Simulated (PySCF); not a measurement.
**Inner-shell spinors of the heavy atoms in Bromofluoromethane (BrCF, CH2BrF)**

Numbering as in the mapped SMILES `[F:1][CH2:2][Br:3]`. Each H is labelled by its parent atom.

Calculated values (PySCF integrals, density fitting): core levels, PBE0/pcJ-1 (dyall-v2z on Br), isolated molecule, finite nuclei, structure from PBE0-D3(BJ)/def2-SVP.

Spinor energies are not binding energies: they lack relaxation and carry the functional's self-interaction error, while the splittings of deep shells compare well with spectra.

(1) List the spinor energies −ε of Br3 between 25 eV and 9 keV with their spin–orbit splittings (2c X2C, spin–orbit coupling included (SNSO)).

(2) What binding energies does ΔSCF with one localised hole give?

## Answers

(1) 
```csv
shell,−ε (eV),splitting (eV)
2s,1754.0,
2p1/2,1577.6,47.35
2p3/2,1530.3,
3s,247.03,
3p1/2,185.32,6.94
3p3/2,178.38,
3d3/2,71.40,1.09
3d5/2,70.31,
```

(2) 
| atom | line | binding energy (eV) | −ε less binding energy (eV) | partner line (eV) |
| --- | --- | --- | --- | --- |
| Br3 | 3d5/2 | 76.24 | -5.93 | 3d3/2 77.33 |

−ε falls short of the binding energy where the functional's self-interaction lifts the orbital by more than relaxation lowers the ion. The partner line adds the orbital splitting. Absolute values are off by a few eV, shifts between compounds are better.

Run time: the PySCF run behind this (5 atoms in its input) took 17 s (wall time) on one thread of Arm Neoverse V2, with a peak memory of 0.73 GiB. The host was shared with other jobs.
